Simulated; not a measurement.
Molecule: C2H8AlN (charge 0, singlet). SMILES: [CH3][Al]([CH3])[NH2]

Atoms: C1, Al2, C3, N4, H5, H6, H7, H8, H9, H10, H11, H12. Bonds: C1-Al2, C1-H5, C1-H6, C1-H7, Al2-C3, Al2-N4, C3-H8, C3-H9, C3-H10, N4-H11, N4-H12.

Optimised bond lengths (Å) and angles (degrees) at several levels: HF/def2-TZVP with the program; PBE0/def2-TZVP with the program; wB97X-V/def2-TZVP with the program.

```tsv
coordinate	HF/def2-TZVP	PBE0/def2-TZVP	wB97X-V/def2-TZVP
C1-Al2	1.966	1.955	1.957
C1-H5	1.088	1.095	1.096
C1-H6	1.086	1.093	1.095
Al2-C3	1.966	1.955	1.957
Al2-N4	1.769	1.775	1.778
N4-H11	0.995	1.007	1.009
Al2-C1-H5	111.2	111.2	111.3
Al2-C1-H6	112.7	112.7	112.8
H5-C1-H6	107.5	107.5	107.5
H5-C1-H7	106.4	106.3	106.3
C1-Al2-C3	122.4	123.3	123.1
```
